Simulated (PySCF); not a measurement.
Isomers of C5H11Al, mass 98.068 u with the commonest isotopes. Method: PBE0-D3(BJ)/def2-SVP geometry optimisation, gas phase in PySCF 2.14.0. One conformer each, none proved a minimum here; rigid rotors.

Task: Order these by out-of-plane moment Σ m c² = (Ia + Ib − Ic)/2, largest first.
A. `[AlH2:1][CH:2]1[CH2:3][CH2:4][CH2:5][CH2:6]1` with H–Al1–C2–C3 -34° and 147°, Al1–C2–C3–C4 -88°, C2–C3–C4–C5 -43°, C3–C4–C5–C6 34°, C4–C5–C6–C2 -11°
B. `[CH3:1][C@H:2]1[CH2:3][CH2:4][AlH:5][CH2:6]1` with C1–C2–C3–C4 179°, C2–C3–C4–Al5 -36°, C3–C4–Al5–C6 12°, C4–Al5–C6–C2 14°
C. `[CH3:1][CH2:2][AlH:3][CH:4]1[CH2:5][CH2:6]1` with C1–C2–Al3–C4 -164°, C2–Al3–C4–C5 -142°

Result: A (34.90 u·Å²), C (22.76 u·Å²), B (10.92 u·Å²).

Task: Order these by rotational constant C, largest first.
A. `[CH3:1][CH2:2][AlH:3][CH:4]1[CH2:5][CH2:6]1` with C1–C2–Al3–C4 -164°, C2–Al3–C4–C5 -142°
B. `[AlH2:1][CH:2]1[CH2:3][CH2:4][CH2:5][CH2:6]1` with H–Al1–C2–C3 -34° and 147°, Al1–C2–C3–C4 -88°, C2–C3–C4–C5 -43°, C3–C4–C5–C6 34°, C4–C5–C6–C2 -11°
C. `[CH3:1][C@H:2]1[CH2:3][CH2:4][AlH:5][CH2:6]1` with C1–C2–C3–C4 179°, C2–C3–C4–Al5 -36°, C3–C4–Al5–C6 12°, C4–Al5–C6–C2 14°
D. `[CH3:1][Al:2]1[CH2:3][CH2:4][CH2:5][CH2:6]1` with C1–Al2–C3–C4 -166°, Al2–C3–C4–C5 -37°, C3–C4–C5–C6 52°, C4–C5–C6–Al2 -36°

Result: B (1787 MHz), C (1634 MHz), D (1513 MHz), A (1059 MHz).

Task: Order these by rotational constant A, largest first.
A. `[CH3:1][C@H:2]1[CH2:3][CH2:4][AlH:5][CH2:6]1` with C1–C2–C3–C4 179°, C2–C3–C4–Al5 -36°, C3–C4–Al5–C6 12°, C4–Al5–C6–C2 14°
B. `[CH3:1][Al:2]1[CH2:3][CH2:4][CH2:5][CH2:6]1` with C1–Al2–C3–C4 -166°, Al2–C3–C4–C5 -37°, C3–C4–C5–C6 52°, C4–C5–C6–Al2 -36°
C. `[AlH2:1][CH:2]1[CH2:3][CH2:4][CH2:5][CH2:6]1` with H–Al1–C2–C3 -34° and 147°, Al1–C2–C3–C4 -88°, C2–C3–C4–C5 -43°, C3–C4–C5–C6 34°, C4–C5–C6–C2 -11°
D. `[CH3:1][CH2:2][AlH:3][CH:4]1[CH2:5][CH2:6]1` with C1–C2–Al3–C4 -164°, C2–Al3–C4–C5 -142°

Result: D (10085 MHz), B (5160 MHz), A (4931 MHz), C (4771 MHz).

```
                  SMILES  point group  Ia (u·Å²)  Ib (u·Å²)  Ic (u·Å²)      κ  μa (D)  μb (D)  μc (D)
C[C@H]1C[CH2][AlH][CH2]1           C1     102.49     228.55     309.21  -0.65    0.10    0.07    0.05
 [CH3][Al]1[CH2]CC[CH2]1            –      97.94     257.61     333.99  -0.75    0.71    0.01    0.01
     C[CH2][AlH][CH]1CC1           C1      50.11     472.52     477.11  -1.00    0.14    0.77    0.39
        [AlH2][CH]1CCCC1           C1     105.93     246.68     282.80  -0.82    0.79    0.02    0.52
```

Cost: 4 timed runs behind this (PBE0-D3(BJ)/def2-SVP geometry optimisation; inputs of 17 atoms) needed 2.4 to 3.7 min of wall time each, on one thread of Intel Xeon at 2.5 GHz. The hosts were shared with other jobs, which can slow a run.
